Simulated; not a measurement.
Reaction (ligand exchange at a Ga–C bond): `[NH2][GaH][CH2]F` + `CC(O)F` → `CC(F)[O][GaH][NH2]` + `CF`

Program: an electronic-structure code. Geometries: PBE0-D4/def2-TZVP. ΔE: electronic, gas phase. CCSD(T)/CBS adds triple-zeta CCSD(T) − MP2 to the extrapolated MP2 energy (def2 sets, frozen cores). This one scheme is used for every species. Functionals use def2-TZVPP. For Ga outer-core shells are correlated without core-valence functions, which leaves a few kJ/mol of doubt a bond. Scalar relativity is left out up to krypton. One conformer a species, not always the lowest.

Task: Is it downhill or uphill in electronic energy at CCSD(T)/CBS, and by how much? (Estimate.)

Result: the program gave: Downhill: ΔE = -22.5 kcal/mol.

Task: What do these levels give: r2SCAN-D4, ωB97X-V, MP2/def2-TZVPP, CCSD/def2-TZVPP, HF/def2-QZVPP, MP2/def2-QZVPP? (Estimate.)

Result: Computed: r2SCAN-D4 -22.7, ωB97X-V -22.6, MP2/def2-TZVPP -24.4, CCSD/def2-TZVPP -23.6, HF/def2-QZVPP -25.8, MP2/def2-QZVPP -23.8 kcal/mol.

Largest T1 diagnostic among the species: 0.013.

From PBE to PBE0 (25 % exact exchange), in def2-TZVPP and without D4, ΔE moves by −1.0 kcal/mol. In def2-TZVPP, CCSD(T) changes the Hartree–Fock value by +2.0 kcal/mol (the triples alone add −0.0 kcal/mol) and MP2 changes it by +1.2 kcal/mol.

Wall-clock times of runs on species here: PBE0-D4/def2-TZVP vibrational analysis (3 runs), 7.5 s to 3.9 min each. They ran on 2 threads of AMD EPYC 7R13 or Intel Xeon at 2.5 GHz (where recorded), plus one NVIDIA H100 GPU for one of the runs. Some shared hosts and GPUs; development build.
